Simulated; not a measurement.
Values are calculated unless marked as measured or tabulated.
No75+, configuration [Ar] 3d9.

Level of theory: Dirac Kohn-Sham, exchange-only PBE, spin-unpolarised, spherical densities, finite nucleus; open shells fill j = l - 1/2 first; Fermi nuclear charge, rms radius 5.9 fm (estimated from 0.836 A^(1/3) + 0.57 fm) (a radial shooting solver on a logarithmic mesh with Libxc functionals).

Energy parts (eV):
part                   energy
total              -843406.83
kinetic            1138453.37
electron-nucleus  -2081469.15
Hartree             109548.58
exchange             -9939.63

Orbitals (lengths in bohr, moments of r in powers of bohr):
| orbital | occ. | eigenvalue (eV) | <r> | <r^2> | small-component weight |
|---|---|---|---|---|---|
| 1s1/2 | 2 | -155058.3 | 0.01162 | 0.0001929 | 1.63e-01 |
| 2s1/2 | 2 | -34520.81 | 0.04770 | 0.002772 | 3.94e-02 |
| 2p1/2 | 2 | -33673.51 | 0.03791 | 0.001852 | 3.97e-02 |
| 2p3/2 | 4 | -27140.17 | 0.04951 | 0.002989 | 3.20e-02 |
| 3s1/2 | 2 | -12663.07 | 0.1225 | 0.01732 | 1.44e-02 |
| 3p1/2 | 2 | -12286.51 | 0.1139 | 0.01526 | 1.43e-02 |
| 3p3/2 | 4 | -10652.16 | 0.1329 | 0.02053 | 1.22e-02 |
| 3d3/2 | 4 | -10095.46 | 0.1135 | 0.01501 | 1.20e-02 |
| 3d5/2 | 5 | -9777.628 | 0.1189 | 0.01635 | 1.15e-02 |

The highest occupied level is 3d5/2 at -9777.6 eV. Summed over all electrons, <r^2> = 0.3107 bohr^2, which gives a Langevin (diamagnetic) susceptibility term of -0.246 x 10^-6 cm^3/mol. The density falls to 0.001 e/bohr^3 at r = 0.45 bohr. The electron density at the nucleus is 1.431e+07 e/bohr^3.

The run behind this took 0.07 s on one thread (processor not recorded).
